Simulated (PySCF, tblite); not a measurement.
Species: C₈H₁₄NP.
Atom-mapped SMILES: `[CH3:1][C:2]#[C:3][P:4]1(=[N:5][CH3:6])[CH2:7][CH2:8][CH2:9][CH2:10]1` (hydrogens: H11, H12, H13 on C1; H14, H15, H16 on C6; H17, H18 on C7; H19, H20 on C8; H21, H22 on C9; H23, H24 on C10)

Structure optimised with GFN2-xTB, isolated species.

(1) Give the optimised bond lengths and angles.

Results:

(1) 
```json
{"bond": "C1–C2", "length (bohr)": "2.729", "order": "single"}
{"bond": "C2≡C3", "length (bohr)": "2.281", "order": "triple"}
{"bond": "C3–P4", "length (bohr)": "3.366", "order": "single"}
{"bond": "P4=N5", "length (bohr)": "2.948", "order": "double"}
{"bond": "N5–C6", "length (bohr)": "2.733", "order": "single"}
{"bond": "P4–C7", "length (bohr)": "3.458", "order": "single"}
{"bond": "C7–C8, C9–C10", "length (bohr)": "2.884", "order": "single"}
{"bond": "C8–C9", "length (bohr)": "2.890", "order": "single"}
{"bond": "P4–C10", "length (bohr)": "3.524", "order": "single"}
{"bond": "C1–H11, C1–H12, C1–H13", "length (bohr)": "2.060", "order": "single"}
{"bond": "C6–H14, C6–H15, C6–H16", "length (bohr)": "2.067", "order": "single"}
{"bond": "C7–H17, C10–H24", "length (bohr)": "2.063", "order": "single"}
{"bond": "C7–H18, C10–H23", "length (bohr)": "2.063", "order": "single"}
{"bond": "C8–H19, C9–H22", "length (bohr)": "2.063", "order": "single"}
{"bond": "C8–H20, C9–H21", "length (bohr)": "2.064", "order": "single"}
```

Bonds in one row agree within 0.02 bohr and their mean is given. Orders are formal, as drawn. A selection of angles:
```json
{"angle": "C1–C2–C3", "degrees": "176.2"}
{"angle": "C2–C3–P4", "degrees": "169.7"}
{"angle": "C3–P4–N5", "degrees": "119.5"}
{"angle": "C3–P4–C7", "degrees": "105.9"}
{"angle": "C3–P4–C10", "degrees": "100.4"}
{"angle": "N5–P4–C7", "degrees": "108.6"}
{"angle": "N5–P4–C10", "degrees": "123.6"}
{"angle": "C7–P4–C10", "degrees": "95.2"}
{"angle": "P4–N5–C6", "degrees": "126.1"}
{"angle": "P4–C7–C8", "degrees": "105.5"}
{"angle": "C7–C8–C9", "degrees": "107.4"}
{"angle": "C8–C9–C10", "degrees": "106.5"}
{"angle": "P4–C10–C9", "degrees": "102.7"}
```

Torsions: C3–P4–N5–C6 -58° (synclinal); C3–P4–C7–C8 109° (anticlinal); P4–C7–C8–C9 -33° (synclinal); C7–C8–C9–C10 51° (synclinal); C8–C9–C10–P4 -43° (synclinal); C3–P4–C10–C9 -86° (synclinal). The mirror-image conformer, all signs reversed, is as good.

P4 (phosphorus bonded to 3 C and N) has angles from 95.2° to 123.6°. C3 (alkyne carbon) is bent (angle 169.7°). Of the pairs four or more bonds apart, C3···H21 is among the closest relative to their van der Waals radii: 3.03 Å, 105 % of the sum of Bondi's values. The 5-membered ring P4–C7–C8–C9–C10 has internal angles of 95.2° to 107.4° (sum 517°, against 540° for a flat polygon); it is puckered, 0.20 Å rms from its mean plane, widest ring torsion 51°. The C–C distances run from 1.207 Å (C2≡C3, drawn triple) to 1.529 Å (C8–C9, drawn single), a spread of 0.322 Å. The C–P distances run from 1.781 Å (C3–P4, drawn single) to 1.865 Å (P4–C10, drawn single), a spread of 0.084 Å.

Point group: C1 (no symmetry element, even within 0.4 Å). Its lowest GFN2-xTB frequency is 14 cm⁻¹, too small to tell a flat minimum from a shallow saddle. One conformer, not necessarily the lowest. 2 starts were optimised and ended at 0.00 and 2.36 kcal/mol (GFN2-xTB); the lowest of these is shown.

The numbers are calculated, not measured.

Cost: one of the runs behind this, the PBE0/pcSseg-1 NMR shielding run (24 atoms in its input), took 75 s of wall time on one thread (processor not recorded).
